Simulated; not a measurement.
Values are calculated unless marked as measured or tabulated.
Md LII, configuration [Kr] 4d10 4f4.

Level of theory: Dirac Kohn-Sham, exchange-only PBE, spin-unpolarised, spherical densities, finite nucleus; open shells fill j = l - 1/2 first; Fermi nuclear charge, rms radius 5.89 fm (estimated from 0.836 A^(1/3) + 0.57 fm) (a radial shooting solver on a logarithmic mesh with Libxc functionals).

Energy parts (eV):
total: -926512.21
kinetic: 1214052.32
electron-nucleus: -2333211.34
Hartree: 205336.06
exchange: -12689.25

Orbitals (lengths in bohr, moments of r in powers of bohr; r(max) is where P^2 peaks):
orbital  occ.  eigenvalue (eV)       <r^4>    r(max)      <r^2>  small-component weight
1s1/2       2        -148206.4   1.173e-07  0.006778  0.0001990                1.59e-01
2s1/2       2        -30670.49  0.00001509   0.04183   0.002881                3.82e-02
2p1/2       2        -29799.55   8.315e-06   0.02890   0.001933                3.85e-02
2p3/2       4        -23638.41  0.00001877   0.03909   0.003086                3.12e-02
3s1/2       2        -9723.007   0.0005234    0.1186    0.01855                1.34e-02
3p1/2       2        -9319.076   0.0004333    0.1090    0.01645                1.34e-02
3p3/2       4        -7846.837   0.0007702    0.1287    0.02224                1.13e-02
3d3/2       4        -7218.890   0.0004722   0.09818    0.01646                1.11e-02
3d5/2       6        -6937.339   0.0005518    0.1032    0.01796                1.06e-02
4s1/2       2        -4154.819    0.008582    0.2569    0.07808                5.57e-03
4p1/2       2        -3968.115    0.008288    0.2512    0.07597                5.49e-03
4p3/2       4        -3513.792     0.01300    0.2846    0.09579                4.74e-03
4d3/2       4        -3225.213     0.01183    0.2687    0.08947                4.55e-03
4d5/2       6        -3139.635     0.01322    0.2775    0.09485                4.38e-03
4f5/2       4        -2785.469    0.009470    0.2241    0.07740                4.06e-03
4f7/2       0        -2758.982    0.009944    0.2276    0.07953                3.99e-03
5s1/2       0        -2268.811     0.08024    0.4762     0.2444                2.75e-03
5p1/2       0        -2179.997     0.08251    0.4772     0.2468                2.69e-03
5p3/2       0        -1998.374      0.1162    0.5254     0.2938                2.43e-03

The highest occupied level is 4f5/2 at -2785.5 eV. The electron density at the nucleus is 1.325e+07 e/bohr^3.

The run behind this needed 0.16 s of wall time on one thread (processor not recorded).
